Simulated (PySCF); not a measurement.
Metal–ligand bonds in Cd(OCH3)1–Y. All species are isolated molecules in the gas phase. One relaxed conformer stands for each flexible species; it need not be the lowest. Multiplicities are imposed; where one is given, others were not computed. In the def2 sets, heavy atoms carry core potentials. All members: neutral, multiplicity 1. Level: TPSSh-D3(BJ)/def2-TZVP // r2SCAN-D4/def2-SVP (PySCF), beside PBE-D3(BJ)/def2-TZVP // r2SCAN-D4/def2-SVP (PySCF) at the same geometries. 

```csv
species,"HOMO–LUMO gap, PBE (eV)","HOMO–LUMO gap, TPSSh-D3(BJ) (eV)"
[Cd(OCH3)(N(CH3)2)],2.74,3.80
[Cd(OCH3)(Cl)],3.27,4.47
[Cd(OCH3)(OH)],3.39,4.60
[Cd(OCH3)(SH)],3.46,4.65
[Cd(OCH3)(NH2)],3.51,4.68
[Cd(OCH3)(CH3)],3.94,withheld
```

Fit y = a + b·x, y being the HOMO–LUMO gap at the first level, to the 5 complete rows by least squares, with x = the PBE value in eV. Give a, b and the rms residual, and predict the withheld value.

Means of the 5 rows: x̄ = 3.274, ȳ = 4.44 eV. Σ(x − x̄)² = 0.38892 and Σ(x − x̄)(y − ȳ) = 0.4559, so b = 1.172 and a = ȳ − b·x̄ = 0.603 eV. The rms residual is 0.026 eV. At x = 3.94 the line gives 5.22 eV, outside the range of the fitted rows. The run for [Cd(OCH3)(CH3)] gave 5.10 eV, so the line is off by 0.12 eV, more than twice the rms residual.

Codes: PySCF.
